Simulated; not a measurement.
Values are calculated unless marked as measured or tabulated.
Fractional charge and spin in the 6d shell of thorium: the spin-up occupation runs from 0 to 1 and the spin-down occupation from 0 to 1; the fullest corner is Th, [Rn] 7s2 6d(up 1, down 1). Level of theory: scalar-relativistic Kohn-Sham, PBE, spin-polarised, spherical densities, point nucleus (a radial shooting solver on a logarithmic mesh with Libxc functionals). Energy (eV) minus the two flat planes that join the four corners (they meet along the diagonal where the two added fractions sum to one electron); zero is where a piecewise linear energy would lie.

down \ up,0,0.5,1
0,0.000,-0.903,0.000
0.5,-0.903,0.137,-0.769
1,0.000,-0.769,0.000

Corners above the fullest one (they belong to Th+ and the next ion): (up 1, down 0) 6.065 eV, (up 0, down 1) 6.065 eV, (up 0, down 0) 19.387 eV. With half an added electron in each spin the energy lies 0.137 eV from the planes, and with half an added electron in spin up alone -0.903 eV. The planes are only a guide here: the flat-plane condition holds for ground states with one frontier orbital, while this shell is degenerate and averaged over m.

Time and hardware: 6 timed runs behind this needed 0.39 to 3.6 s of wall time each (median 0.41 s), on one thread (processor not recorded).
